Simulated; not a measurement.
A set of 12 reactions (substitution), with CCSD(T)/CBS values in kJ/mol:

```tsv
reaction	ΔE
`FCC(F)OC(F)F` + `C#CCO` → `C#CCOCF` + `FCOC(F)F`	15.4
`CC[Si](O)(F)F` + HCl → `O[Si](F)(F)CCl` + CH₄	26.1
`O=COC(F)Cl` + H–F → `FC(F)Cl` + `O=CO`	-7.3
`CNC(O)(O)F` + H–F → `CNC(O)(F)F` + H₂O	2.6
`BC(O)CF` + `[F][AlH][SH]` → `FC[S][AlH][F]` + `BCO`	6.4
`C=C(S)O[SiH3]` + H₂S → `C=C(S)S` + `O[SiH3]`	-21.0
`CC(C)C(C)(C)O` + H₂S → `CC(C)C(C)(C)S` + H₂O	-23.1
`CCC([SiH3])Cl` + `[OH][Nb]([OH])([OH])([Cl])[Cl]` → `C[O][Nb]([OH])([OH])([Cl])[Cl]` + `CC([SiH3])Cl`	22.6
`NCO[SiH2]F` + `N=C[SiH3]` → `NC/N=C/[SiH3]` + `O[SiH2]F`	-16.6
`CC(=N)C=S` + HCl → `CC(=N)Cl` + `C=S`	26.3
`C=C(O)S[SiH3]` + HCl → `C=C(Cl)S[SiH3]` + H₂O	-0.3
`CC(=N)C=S` + `N=C=S` → `CN=C=S` + `N=CC=S`	41.9
```

Calculated with an electronic-structure code (gas phase, PBE0-D4/def2-TZVP geometries, no zero-point term in ΔE). CCSD(T)/CBS adds triple-zeta CCSD(T) − MP2 to the extrapolated MP2 energy (def2 sets, frozen cores). This one scheme is used for every species. DFT in def2-TZVPP. B3LYP here is the variant with VWN-RPA as its local correlation; programs differ in this. def2 core potentials past Kr. For Nb outer-core shells are correlated without core-valence functions, which leaves a few kJ/mol of doubt a bond. One conformer a species, not always the lowest. Close contacts that the SMILES don't draw, and that count in the energies: O···B 1.70 Å in `BC(O)CF`; Al···F 1.96 Å in `FC[S][AlH][F]`; O···B 1.68 Å in `BCO`.

Problem. Give the mean, mean absolute and largest difference (level minus CCSD(T)/CBS, kJ/mol) for: PBE-D4, PBE0-D4, B3LYP-D4, ωB97X-V, B2PLYP, PBE, PBE0, HF/def2-TZVPP, CCSD/def2-TZVPP, HF/def2-QZVPP, MP2/def2-QZVPP, SCS-MP2/def2-QZVPP, HF/CBS(def2), MP2/CBS(def2). (An estimate is asked.)

Solution. The calculation gave: 
```tsv
level	mean	mean absolute	largest
PBE-D4	-1.5	5.0	-12.9
PBE0-D4	0.3	3.8	-10.4
B3LYP-D4	-0.6	6.5	-10.6
ωB97X-V	1.1	5.8	12.9
B2PLYP	-1.2	5.7	11.5
PBE	-2.0	6.8	-18.0
PBE0	-0.1	5.3	-14.8
HF/def2-TZVPP	2.1	12.1	29.3
CCSD/def2-TZVPP	2.1	4.2	10.4
HF/def2-QZVPP	1.8	12.0	28.9
MP2/def2-QZVPP	-1.8	3.5	-10.8
SCS-MP2/def2-QZVPP	-1.8	1.8	-4.2
HF/CBS(def2)	1.7	12.0	28.8
MP2/CBS(def2)	-2.2	4.2	-13.3
```

The largest T1 diagnostic in the set is 0.021, for `C[O][Nb]([OH])([OH])([Cl])[Cl]` (customary mark 0.02).

CCSD(T)/CBS is a level of theory with its own doubt, and the functionals carry their triple-zeta basis error, so these figures describe this set and don't rank the functionals.

Wall times of runs on species here (2 to 21 atoms): PBE-D4/def2-TZVPP single point (41 runs), 0.2 to 15 s each on 2 to 4 threads, plus one NVIDIA H100 GPU for 4 of the runs; wB97X-V/def2-TZVPP single point (41 runs), 0.4 to 17 s each on 2 to 4 threads, plus one NVIDIA H100 GPU for 4 of the runs; MP2/def2-QZVPP single point (30 runs), 4.3 to 38 s each on 2 to 4 threads, plus one NVIDIA H100 GPU for 4 of the runs; PBE0-D4/def2-TZVP vibrational analysis (34 runs), 0.8 s to 4 min each on 2 to 4 threads. They ran on various AMD EPYC, Arm Neoverse and Intel Xeon processors (where recorded). Some hosts and some GPUs were shared, and the program was a development build.
